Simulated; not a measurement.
Cu, configuration [Ne] 3s2 3p4 3d10 4s1 4d2 (not the ground configuration).

Calculated with a radial shooting solver on a logarithmic mesh with Libxc functionals: Dirac Kohn-Sham, LDA (Slater exchange, VWN5 correlation), spin-unpolarised, spherical densities, finite nucleus; open shells are shared between the two j in proportion to 2j + 1; Fermi nuclear charge, rms radius 3.8823 fm.

Energy parts (hartree):
part                       energy
total                 -1646.16443
kinetic                1673.97844
electron-nucleus      -3948.01174
Hartree                 691.62732
exchange-correlation    -63.75845

Orbitals (lengths in bohr, moments of r in powers of bohr):
orbital     occ.  eigenvalue (hartree)   <1/r>
1s1/2          2             -325.7994   29.12
2s1/2          2             -39.97082   6.353
2p1/2          2             -35.21676   6.318
2p3/2          4             -34.46216   6.177
3s1/2          2              -5.11360   2.024
3p1/2    1.33333              -3.62091   1.900
3p3/2    2.66667              -3.52221   1.867
3d3/2          4              -1.03575   1.535
3d5/2          6              -1.02356   1.526
4s1/2          1              -0.56437  0.5916
4p1/2          0              -0.30265  0.4734
4p3/2          0              -0.29610  0.4668
5s1/2          0              -0.09117  0.2061
4d3/2        0.8              -0.04325  0.2094
4d5/2        1.2              -0.04305  0.2088

The highest occupied level is 4d5/2 at -1.172 eV. The configuration is held as typed, so some empty levels lie below it. Summed over all electrons, <r^2> = 109.0 bohr^2, which gives a Langevin (diamagnetic) susceptibility term of -86.3 x 10^-6 cm^3/mol. The electron density at the nucleus is 2.21e+04 e/bohr^3.

Run on one thread of a shared host, so times are rough (Arm Neoverse N1): 0.17 s of CPU time, 0.17 s wall, 15 iterations on 2437 mesh points.
